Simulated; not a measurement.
Harmonic frequencies (cm⁻¹) at PBE0-D4/def2-TZVP from the program: 106, 145, 216, 262, 435, 540, 619, 749, 873, 961, 995, 1033, 1110, 1173, 1225, 1293, 1309, 1434, 1450, 1511, 2190, 2236, 2979, 3018, 3073, 3125, 3882.

Each molecule was computed in one conformer, which needn't be the lowest.

Question: Which molecule is it?
A. `C=C(C)B(F)Cl`
B. `C=C(C)[AsH2]`
C. `OCC[AsH2]`
D. `O[As]1CCO1`

Answer: C.

Wall-clock times of runs on species here: PBE0-D4/def2-TZVP vibrational analysis (4 runs), 3 to 3.8 min each. They ran on 4 threads of AMD EPYC 7R43 (where recorded). Some shared hosts; development build.
